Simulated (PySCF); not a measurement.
Ligand exchange on a metal centre used in film growth or etching (Zr OCH3-H). All species are isolated molecules in the gas phase. One relaxed conformer stands for each flexible species; it need not be the lowest.

The LUMO from two functionals at the same geometries (BP86-D3(BJ)/def2-SVP), both in PySCF: PBE-D3(BJ)/def2-TZVP and B3LYP-D3(BJ)/def2-TZVP. B3LYP has the VWN-RPA correlation part, as in Gaussian. 

```csv
species,B3LYP-D3(BJ)/def2-TZVP (eV)
0 of 4 OCH3 replaced by H ([Zr(OCH3)4]),-0.12
1 of 4 OCH3 replaced by H,-0.41
2 of 4 OCH3 replaced by H ([Zr(OCH3)2(H)2]),-1.51
3 of 4 OCH3 replaced by H ([Zr(OCH3)(H)3]),-1.94
4 of 4 OCH3 replaced by H ([Zr(H)4]),-2.76
```

Question: What does PBE-D3(BJ)/def2-TZVP give for each?

Answer: 
- 0 of 4 OCH3 replaced by H ([Zr(OCH3)4]): -0.54
- 1 of 4 OCH3 replaced by H: -1.04
- 2 of 4 OCH3 replaced by H ([Zr(OCH3)2(H)2]): -2.10
- 3 of 4 OCH3 replaced by H ([Zr(OCH3)(H)3]): -2.56
- 4 of 4 OCH3 replaced by H ([Zr(H)4]): -3.52
Over these rows, drawn at random from the members with no instability flagged (it was tested for open shells, ions and some series alone), PBE minus B3LYP-D3(BJ): mean -0.61 eV, from -0.76 eV to -0.42 eV.
